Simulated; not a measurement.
Coulomb parameter of the 4d shell of the technetium ion Tc2+ in the model configuration [Kr] 4d3.5 5p1.5, as a second difference U = [E(n + 0.25) + E(n - 0.25) - 2 E(n)] / (0.25)^2 with all orbitals relaxed. "Bare": the charge of the atom changes with n. "Screened": the 5p shell takes up the change at fixed total charge, which measures U(4d,4d) + U(5p,5p) - 2 U(4d,5p). Method: Dirac Kohn-Sham, BLYP, spin-unpolarised, spherical densities, point nucleus; open shells are shared between the two j in proportion to 2j + 1; computed with a radial shooting solver on a logarithmic mesh with Libxc functionals. Estimate both.

Answer. U(bare) = 12.439 eV, U(screened by 5p) = 2.732 eV.

Time and hardware: 5 timed runs behind this needed 0.19 to 0.21 s of wall time each (median 0.2 s), on one thread of Intel Xeon Platinum 8259CL. The hosts were shared with other jobs, which can slow a run.
